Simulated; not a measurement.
Correlation energies of C2H6OSSi, SMILES `CC1(O)[SiH2]S1` by basis set

Z-matrix (Å, degrees):
```
C
C 1 1.501
H 1 1.093 2 109.2
H 1 1.093 2 110.2 3 -118.8
H 1 1.089 2 111.3 3 120.4
O 2 1.385 1 108.9 3 59.9
Si 2 1.861 1 122.4 3 -93.6
S 2 1.910 1 113.9 3 -171.1
H 6 0.962 2 109.5 1 177.0
H 7 1.482 2 121.5 1 1.9
H 7 1.483 2 117.7 1 148.2
```

Total charge 0; spin multiplicity 1. The structure was optimised at the PBE0-D4/def2-TZVP level. It is one conformer, not always the lowest. Frozen core, restricted reference. CBS rows extrapolate triple and quadruple zeta; past MP2 they add the triple-zeta difference.

```tsv
basis	HF (Eh)	MP2 corr.
def2-SVP	-840.19822	-0.69445
def2-TZVPP	-840.62256	-0.87832
def2-QZVPP	-840.64978	-0.94487
```

(1) Estimate the CCSD correlation energy and the (T) correction in each basis where they were run (hartree).

## Answers

(1) 
```csv
basis,CCSD corr.,(T)
def2-SVP,-0.74543,-0.02455
def2-TZVPP,-0.92115,-0.04182
CBS(def2),-1.03700,as TZ
```

Wall-clock times of runs on this molecule (11 atoms): PBE0-D4/def2-SVP single point, 0.95 s; PBE0-D4/def2-TZVP vibrational analysis, 2.3 min. They ran on 4 threads of Arm Neoverse V2. The hosts were shared, so the times are rough. The program was a development build.
